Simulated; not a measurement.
The mean radii <r> (bohr) of the occupied orbitals of an atom or ion are listed with their occupations. All-electron calculation, scalar-relativistic Kohn-Sham, exchange-only LDA, spin-polarised, spherical densities, point nucleus. Program: a radial shooting solver on a logarithmic mesh with Libxc functionals.

| orbital | occ. | <r> |
|---|---|---|
| 1s up | 1 | 0.01503 |
| 1s down | 1 | 0.01503 |
| 2s up | 1 | 0.06253 |
| 2s down | 1 | 0.06252 |
| 2p up | 3 | 0.05714 |
| 2p down | 3 | 0.05713 |
| 3s up | 1 | 0.1511 |
| 3s down | 1 | 0.1511 |
| 3p up | 1 | 0.1505 |

Name the element and its charge. Open shells, if any, are filled with parallel spins first.

Answer. Z = 86, radon, charge +73: Rn73+ in [Ne] 3s2 3p1. The 1s radius gives Z: for a bare nucleus <r> = (2 gamma + 1)/(2Z) with gamma = sqrt(1 - (Z/c)^2), 0.01487 bohr for Z = 86, and screening makes it slightly larger (0.01503 here). The occupations add up to 13, and the charge is Z minus that.

The run behind this took 0.12 s (wall time) on one thread (processor not recorded).
